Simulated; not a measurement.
Geometry optimisation, DFT PBEsol, scalar-relativistic, plane waves, PAW.

input.yaml

```yaml
crystal:
  lattice:
    - [7.6, 0.0, 0.0]
    - [-3.8, 6.581793, 0.0]
    - [0.0, 0.0, 13.9]
  atoms:
    - { symbol: Zr, position: [0.0, 0.0, 0.17625899] }
    - { symbol: Se, position: [0.33333333, 0.16666667, 0.28057554] }
    - { symbol: Se, position: [0.16666667, 0.33333334, 0.07194245] }
    - { symbol: Zr, position: [0.0, 0.50000001, 0.17625899] }
    - { symbol: Se, position: [0.33333334, 0.66666667, 0.28057554] }
    - { symbol: Se, position: [0.16666667, 0.83333334, 0.07194245] }
    - { symbol: Zr, position: [0.5, 0.0, 0.17625899] }
    - { symbol: Se, position: [0.83333333, 0.16666667, 0.28057554] }
    - { symbol: Se, position: [0.66666667, 0.33333334, 0.07194245] }
    - { symbol: Zr, position: [0.5, 0.50000001, 0.17625899] }
    - { symbol: Se, position: [0.83333334, 0.66666667, 0.28057554] }
    - { symbol: Se, position: [0.66666667, 0.83333334, 0.07194245] }
    - { symbol: Co, position: [0.5, 0.0, 0.39856115], spin: 1.0 }
magnetization:
  spin_polarized: true
basis:
  ecutwfc: 420.0
kpoints:
  mp_grid: { grid: [2, 2, 1] }
hamiltonian:
  xc: pbesol
scf:
  occupations: { method: gaussian, width: 0.02 }
  lower_state_search: "off"
relax:
  f_tol: 0.03
  max_steps: 60
  adjacent_minimum: "off"
```

Command:

```bash
$ dft run input.yaml --threads 4 --pin off --max-ram 10240MiB --backend cpu --events-out ev --progress --plain --runs-dir out
```

Q: Where does it end, and by what steps?

A: The run converged. Limits of this set-up: coarse k mesh, slab without dipole correction. After 7 steps the energy has fallen by 2.473 eV; Co13 moved furthest, 0.92 Å.

| step | energy less start (eV) | largest force component (eV/Å) | accepted |
| --- | --- | --- | --- |
| 0 | 0.0000 | 2.554 | yes |
| 1 | -1.5286 | 2.281 | yes |
| 2 | -1.9668 | 1.434 | yes |
| 3 | -2.2292 | 0.890 | yes |
| 4 | -2.3987 | 0.664 | yes |
| 5 | -2.4436 | 0.449 | yes |
| 6 | -2.4711 | 0.082 | yes |
| 7 | -2.4726 | 0.027 | yes |

```xyz
13
Lattice="7.6000 0.0000 0.0000 -3.8000 6.5818 0.0000 0.0000 0.0000 13.9000" Properties=species:S:1:pos:R:3
Zr 0.000 -0.004 2.544
Se 1.856 1.122 4.150
Se 0.000 2.194 0.992
Zr -1.904 3.293 2.544
Se 0.000 4.338 4.150
Se -1.962 5.449 0.952
Zr 3.800 0.000 2.296
Se 5.744 1.122 4.150
Se 3.800 2.265 0.952
Zr 1.904 3.293 2.544
Se 3.800 4.388 4.093
Se 1.962 5.449 0.952
Co 3.800 0.000 4.618
```

Whether the end is a true minimum wasn't checked by a vibrational analysis.

Time of the run: 37 s on 4 threads of Intel(R) Xeon(R) Platinum 8488C (Sapphire Rapids) (shared host), peak memory 1.8 GiB.
